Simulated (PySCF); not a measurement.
Structure problem from calculated spectra and properties.

Formula: C6H14Ge.

* 1H NMR: chemical shifts (computed TMS as zero) by class: 4.19 (1 H), 2.08 (2 H), 1.69 (1 H), 1.50 (2 H), 1.19 (1 H), 1.01 (2 H), 0.95 (2 H), 0.26 (3 H) ppm [GIAO KT2/pcSseg-1]
* Valence photoelectron: vertical ionisation energy: 9.11 eV [ΔSCF PBE0/def2-SVPD]
* Dipole: 0.56 D [PBE0/def2-SVPD]
* Rotational structure: rotational constants A, B, C: 2.650, 1.500, 1.256 GHz [PBE0-D3(BJ)/def2-SVP]
* Triplet: lowest triplet excitation (Tamm–Dancoff): 6.73 eV [TDA PBE0/def2-SVPD]
* UV, first state: lowest singlet excitation: 6.87 eV (181 nm, f = 0.002) [TDDFT PBE0/def2-SVPD]
* UV, strongest line: among the 10 lowest singlet transitions: S9 at 8.02 eV (155 nm, f = 0.071) [TDDFT PBE0/def2-SVPD]
* 13C NMR: chemical shifts (computed TMS as zero) by class: 34.4 (1 C), 29.9 (2 C), 16.5 (2 C), -7.7 (1 C) ppm [GIAO KT2/pcSseg-1]
* Polarisability: 99.5 au [PBE0/def2-SVPD]
* NMR, other nuclei: isotropic shieldings of nuclei other than C and H, by class: 1415 (1 Ge) ppm [GIAO KT2/pcSseg-1]

Gas-phase values; electronic properties from PySCF, density fitting. Levels stand in brackets. The structure is a single PBE0-D3(BJ)/def2-SVP conformer in the gas phase; no vibrational or solvent corrections. Relativistic effects, spin–orbit coupling among them, are left out although an element past zinc is present. NMR values are class means; diastereotopic atoms form classes of their own.

Q: Give a SMILES that accounts for the data.

A: Numbering: `[CH3:1][GeH:2]1[CH2:3][CH2:4][CH2:5][CH2:6][CH2:7]1`. 6 carbons fall into 4 classes; from least to most shielded: ring CH2 carbon [C5] (34.4 ppm), ring CH2 carbon [C4/C6] (29.9 ppm, 2 C), ring sp3 carbon bound to germanium [C3/C7] (16.5 ppm, 2 C), chain sp3 carbon bound to germanium [C1] (-7.7 ppm). Hydrogen classes from least to most shielded: 1 H on a germanium bonded to 3 C and H, Ge2 (4.19 ppm), 2 H on 2 ring CH2 carbons, C4/C6 (2.08 ppm), 1 H on a ring CH2 carbon, C5 (1.69 ppm), 2 H on 2 ring CH2 carbons, C4/C6 (1.50 ppm), 1 H on a ring CH2 carbon, C5 (1.19 ppm), 2 H on 2 like atoms (sp3 carbon bound to germanium), C3/C7 (1.01 ppm), 2 H on 2 like atoms (sp3 carbon bound to germanium), C3/C7 (0.95 ppm), 3 H on an sp3 carbon bound to germanium, C1 (0.26 ppm, a mean of values up to 0.6 ppm apart in this geometry). The other shieldings belong to: 1415 ppm, germanium bonded to 3 C and H [Ge2]. The first electron is taken from the HOMO, whose largest Löwdin shares are 0.20 on each of 2 atoms of one kind (sp3 carbon bound to germanium), 0.18 on the germanium bonded to 3 C and H and 0.07 on a ring CH2 carbon. By its constants the optimised geometry is an asymmetric top. Structure: `[CH3][GeH]1[CH2]CCC[CH2]1`. Computed isomers that give other values at the same levels: `C=C(C)[C@@H](C)[CH2][GeH3]` (rotational constant A: 2.461 GHz; this holds for the one conformer computed); `C[CH](C)[GeH]1[CH2]C[CH2]1` (lowest singlet excitation: 6.59 eV (188 nm, f = 0.007)); `CC[C@@H]1C[CH2][Ge@H]1[CH3]` (rotational constant A: 3.297 GHz; this holds for the one conformer computed). The assignments are read from this structure; whether some other isomer fits the data as well wasn't checked. NMR values of atoms bound to Ge lack the spin–orbit term that these neighbours bring.

Wall time of the runs with 21 atoms in the input: KT2/pcSseg-1 NMR shielding, 80 s; PBE0-D3(BJ)/def2-SVP geometry optimisation (3 runs), 2.6 to 3.5 min each; TDDFT PBE0/def2-SVPD (2 runs), 7.4 to 11 min each. They ran on one thread of various Arm Neoverse and Intel Xeon processors (where recorded). The times give a sense of scale, and aren't a controlled comparison. Some hosts were shared with other jobs.
